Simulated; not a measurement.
# Competing steps

Reactants: C₂H₇BFN ([CH3][N]([CH3])[BH][F]) (brackets give SMILES or just the links). Saddle points were found for several chosen steps; others may exist. Gas-phase electronic energies, without zero-point energy, by CCSD(T) at an estimated basis limit (MP2 extrapolated from triple and quadruple zeta, plus CCSD(T) − MP2 in triple zeta); the program, def2-TZVPP and QZVPP, frozen cores, on PBE0-D4/def2-TZVP structures. Extrapolation: Hartree–Fock as exp(−7.88 √X), correlation as X^−2.97. No counterpoise correction.

**Question.** Rank the steps by the energy of their saddle points, lowest first, and give each saddle's height above the lowest. (An estimate is asked for; the value comes from the calculation.)
A. ring closure by C–H transfer, to C₂H₆BN ([CH3][N]1[BH][CH2]1) + HF (breaks or loosens B–F, C–H; forms B–C, F–H)
B. ring closure by C–H transfer, to C₂H₅BFN ([CH3][N]1[CH2][B]1[F]) + H₂ (breaks or loosens B–H, C–H; forms B–C, H–H)

**Answer.** Computed: B (0.00 kcal/mol), A (17.12 kcal/mol). Heights count from the lowest.

The lowest of these saddles lies at 82.29 kcal/mol relative to the reactant.

**Question.** Does the lowest of these saddles lead to the lowest end structure (the products still in contact)? (A judgement: the text doesn't fix the answer.)

**Answer.** Computed: Yes. Relative to the reactant, the ends lie at 59.80 (C₂H₅BFN ([CH3][N]1[CH2][B]1[F]) + H₂); 74.59 (C₂H₆BN ([CH3][N]1[BH][CH2]1) + HF) kcal/mol.

The T1 diagnostic stays at or below 0.013.

For scale, one of the runs: CCSD(T)/def2-TZVPP, 253 basis functions, launched by `dft run in.yaml --threads 4 --pin off --events-out ev --progress --plain --max-ram 9574MiB`. Time: 2.9 min of wall clock on 4 CPU threads of an Arm Neoverse V1; the host was shared. Peak host memory: 6 GiB.
